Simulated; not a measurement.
C2HF2Ge (SMILES C#[C][Ge]([F])[F]): the energy to break a bond

The species is C2HF2Ge (6 atoms), meant as a doublet with charge 0. As SMILES, `C#[C][Ge]([F])[F]`. Geometry: optimised at PBE0/def2-SVP.

```xyz
6

C    -0.1912    0.5210    1.7010
C    -0.1398    0.2083    0.5259
Ge   -0.2900   -0.1412   -1.3306
F    -0.2754   -1.8579   -1.5716
F     1.1484    0.4237   -2.1164
H    -0.2099    0.7821    2.7456
```

Wanted: the dissociation energy of the F4–Ge3 bond into doublet F and singlet C2HFGe (shapes relaxed at PBE0/def2-SVP, no zero-point term). 1 Eh = 2625.50 kJ/mol = 27.2114 eV. Totals in Eh; open shells run unrestricted unless said.

| level | program | C2HF2Ge | doublet F | singlet C2HFGe |
| --- | --- | --- | --- | --- |
| UHF/def2-SVP | unnamed code | -2350.054925 | -99.284051 | -2250.674801 |
| UBLYP/def2-SVP | unnamed code | -2353.005474 | -99.628412 | -2253.244590 |
| U-wB97M-V/def2-SVP | unnamed code | -2352.796655 | -99.614309 | -2253.047668 |

**Question.** Work out the dissociation energy at each level.

**Answer.** 
1. UHF/def2-SVP: (-99.284051) + (-2250.674801) − (-2350.054925) = 0.096073 Eh = 252.2 kJ/mol = 2.61 eV.
2. UBLYP/def2-SVP: (-99.628412) + (-2253.244590) − (-2353.005474) = 0.132472 Eh = 347.8 kJ/mol = 3.60 eV.
3. U-wB97M-V/def2-SVP: (-99.614309) + (-2253.047668) − (-2352.796655) = 0.134678 Eh = 353.6 kJ/mol = 3.66 eV.

The levels span 252 to 354 kJ/mol; no measured value is set beside them. Hartree–Fock lacks the correlation of the bonding electrons, so it comes out low. A fragment with an even electron count was run as a singlet and may have a lower triplet. Relativity is left out. A bond enthalpy at 298 K also holds the loss of zero-point energy and thermal terms.

Run times: 9 timed runs behind this needed 0.06 to 29 s of wall time each (median 1.6 s), on one thread of Arm Neoverse V1. Launch command of the longest: `dft run job.yaml --threads 1 --pin off --max-ram 3480MiB --events-out events.jsonl --progress --plain --runs-dir runs`. The hosts were shared, so the times are rough. The program was a development build.
